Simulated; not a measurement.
Computed with an electronic-structure code on PBE0-D4/def2-TZVP structures; ΔE is electronic, products minus reactants. CBS: MP2 limit from def2 TZ/QZ plus the TZ coupled-cluster correction, frozen cores. This one scheme is used for every species. DFT in def2-TZVPP. B3LYP here is the variant with VWN-RPA as its local correlation; programs differ in this. Each species was taken in one conformer, which may not be the lowest.

Reaction (ligand exchange at the Si–C bond): `CO[SiH](O)C=O` + H₂S → `CO[SiH](O)S` + `C=O`

`CO[SiH](O)C=O`:

Z-matrix (Å, degrees):
```
C
O 1 1.412
H 1 1.096 2 111.5
H 1 1.094 2 110.7 3 -121.3
H 1 1.091 2 108.3 3 119.4
Si 2 1.629 1 125.4 3 42.8
C 6 1.920 2 104.0 1 -173.7
O 6 1.631 2 115.7 1 72.2
H 6 1.484 2 109.2 1 -50.0
O 7 1.210 6 117.9 2 -117.5
H 7 1.114 6 123.0 2 60.9
H 8 0.964 6 113.6 2 99.6
```

H₂S:

Cartesian coordinates in Å:
```
S -0.494 -0.041 0.372
H 0.739 0.468 0.516
H -0.246 -0.426 -0.889
```

`CO[SiH](O)S`:

Cartesian coordinates in Å:
```
C -0.693 -1.587 -0.211
O -0.161 -0.383 -0.720
Si 0.737 0.666 0.157
O 1.112 1.880 -0.867
S -0.274 1.438 1.858
H 0.101 -2.269 0.113
H -1.359 -1.396 0.637
H -1.263 -2.069 -1.006
H 1.929 -0.015 0.716
H 1.075 1.663 -1.801
H -1.205 2.072 1.123
```

`C=O`:

Cartesian coordinates in Å:
```
C 0.000 -0.001 -0.005
O 0.067 0.327 1.143
H -0.450 -0.966 -0.315
H 0.383 0.640 -0.823
```

| level | ΔE (kJ/mol) | difference from CCSD(T)/CBS |
| --- | --- | --- |
| PBE-D4 | -75.5 | 1.8 |
| r2SCAN-D4 | -79.1 | -1.8 |
| PBE0-D4 | -79.3 | -2.0 |
| B3LYP-D4 | -74.7 | 2.6 |
| ωB97X-V | -75.4 | 1.9 |
| ωB97M-V | -75.5 | 1.8 |
| B2PLYP | -75.6 | 1.7 |
| PBE | -74.0 | 3.3 |
| r2SCAN | -78.9 | -1.6 |
| PBE0 | -77.9 | -0.6 |
| B3LYP | -72.1 | 5.2 |
| HF/def2-TZVPP | -78.8 | -1.5 |
| MP2/def2-TZVPP | -82.5 | -5.2 |
| SCS-MP2/def2-TZVPP | -78.9 | -1.6 |
| CCSD/def2-TZVPP | -75.4 | 1.9 |
| CCSD(T)/def2-TZVPP | -75.5 | 1.8 |
| HF/def2-QZVPP | -78.4 | -1.1 |
| MP2/def2-QZVPP | -83.4 | -6.1 |
| SCS-MP2/def2-QZVPP | -79.8 | -2.5 |
| HF/CBS(def2) | -78.4 | -1.1 |
| MP2/CBS(def2) | -84.3 | -7.0 |
| CCSD/CBS(def2) | -77.3 | 0.0 |
| CCSD(T)/CBS | -77.3 | 0 |

Largest T1 diagnostic among the species: 0.015.

From PBE to PBE0 (25 % exact exchange), in def2-TZVPP and without D4, ΔE moves by −3.9 kJ/mol.

CCSD(T)/CBS has its own doubt, a few kJ/mol and more with outer-core shells, so smaller differences from it don't rank the levels.

Wall times of runs on species here (3 to 12 atoms): B97M-V/def2-TZVPP single point (2 runs), 0.55 to 1.1 s each on 2 threads; PBE0-D4/def2-TZVPP single point (4 runs), 0.25 to 3.6 s each on 2 to 4 threads; r2SCAN-D4/def2-TZVPP single point (4 runs), 0.45 to 6 s each on 2 to 4 threads; wB97M-V/def2-TZVPP single point (4 runs), 0.7 to 14 s each on 2 to 4 threads; MP2/def2-QZVPP single point (2 runs), 25 to 29 s each on 4 threads; CCSD(T)/def2-TZVPP single point (4 runs), 0.3 s to 5.5 min each on 2 to 4 threads. They ran on Arm Neoverse V1 or Arm Neoverse V2 (where recorded). Some hosts were shared, and the program was a development build.
